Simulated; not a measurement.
Values are calculated unless marked as measured or tabulated.
Numerical settings for the lawrencium ion Lr2+, [Rn] 5f14 7s1. Level of theory: scalar-relativistic Kohn-Sham, PBE, spin-polarised, spherical densities, point nucleus; open shells are filled with parallel spins first (spin-orbit coupling, left out, can overturn this in heavy ions) (a radial shooting solver on a logarithmic mesh with Libxc functionals). The defaults (mesh step 0.008 in ln r, mesh end at 40 bohr or more with all orbitals vanishing there, Anderson mixing 0.5 over 9 steps, residual threshold near 1e-9 with the energy settled to 1e-9 hartree or 1e-11 of itself, here a cap of 54 iterations) give E = -37548.536 hartree and 7s at -18.670 eV in 16 iterations. Run on one thread of a shared host, so times are rough (Arm Neoverse N1): 0.53 s of CPU time, 0.53 s wall, 16 iterations on 2626 mesh points. Changes against that run (0 stands for a change within the tolerance of the run):

\begin{tabular}{lrrrrr}
setting & iterations & converged & E (mhartree) & e(7s) (meV) & CPU (s) \\ \hline
mesh step in ln r 0.005 & 16 & yes & 0 & 0 & 0.83 \\
mesh step in ln r 0.012 & 16 & yes & 0 & 0 & 0.37 \\
mesh step in ln r 0.08 & 2 & no & diverged & - & 0.04 \\
mesh end (bohr) 12 & 16 & yes & 0 & +0.0107 & 0.51 \\
mesh end (bohr) 400 & 16 & yes & 0 & 0 & 0.54 \\
residual threshold 1e-13 & 23 & yes & 0 & 0 & 0.64 \\
residual threshold 0.01 & 11 & yes & 0 & +0.185 & 0.42 \\
mixing 0.2 & 21 & yes & 0 & 0 & 0.67 \\
linear mixing, mixing 0.05 & 54 & no & -283 & -529 & 1.8 \\
linear mixing, mixing 0.8 & 54 & no & +1e+05 & +3.28e+03 & 3 \\
mixing history 3 & 19 & yes & 0 & 0 & 0.58 \\
iteration cap 5 & 5 & no & +33.7 & -70.8 & 0.21 \\
\end{tabular}

No run marked as converged misses the energy by more than 1 mhartree. A mesh that ends early acts as a hard wall.
